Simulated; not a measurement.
`C=C[CH2][GeH]([F])[F]` + `BN[SiH3]` → `BN[SiH2]C=C` + `[CH3][GeH]([F])[F]`  (formal exchange of groups at a C–C bond)

Calculated with an electronic-structure code (gas phase, PBE0-D4/def2-TZVP geometries, no zero-point term in ΔE). CCSD(T)/CBS adds triple-zeta CCSD(T) − MP2 to the extrapolated MP2 energy (def2 sets, frozen cores). Functionals use def2-TZVPP. For Ge outer-core shells are correlated without core-valence functions, which leaves a few kJ/mol of doubt a bond. Scalar relativity is left out up to krypton. One conformer a species, not always the lowest.

Task: Is it downhill or uphill in electronic energy at CCSD(T)/CBS, and by how much? (An estimate is asked.)

Result: the program gave: Downhill: ΔE = -10.0 kcal/mol.

Task: What do these levels give: PBE, r2SCANh, RPA@PBE/def2-TZVPP, CCSD(T)/def2-SVP, HF/def2-QZVPP, MP2/CBS(def2)? (Best estimate.)

Result: the program gave: PBE -9.3, r2SCANh -10.0, RPA@PBE/def2-TZVPP -9.1, CCSD(T)/def2-SVP -7.1, HF/def2-QZVPP -10.1, MP2/CBS(def2) -10.1 kcal/mol.

Largest T1 diagnostic among the species: 0.012.

At CCSD(T), def2-SVP lies +3.0 kcal/mol from the extrapolated value and def2-TZVPP +0.2 kcal/mol. Leaving LDA and LC-ωPBE aside and taking each functional with its dispersion term where it has one, the values, not all of them listed here, spread over 1.2 kcal/mol, from B97M-V to revPBE-D4. LDA lies +1.1 kcal/mol from PBE without D4.

Wall-clock times of runs on species here (8 to 13 atoms): revPBE-D4/def2-TZVPP single point (4 runs), 0.85 to 3.6 s each on 2 to 4 threads, plus one NVIDIA H100 GPU for one of the runs; PBE0-D4/def2-TZVP vibrational analysis (4 runs), 32 s to 5 min each on 2 to 4 threads, plus one NVIDIA H100 GPU for one of the runs. The processor was Arm Neoverse V2 (where recorded). Some hosts and some GPUs were shared, and the program was a development build.
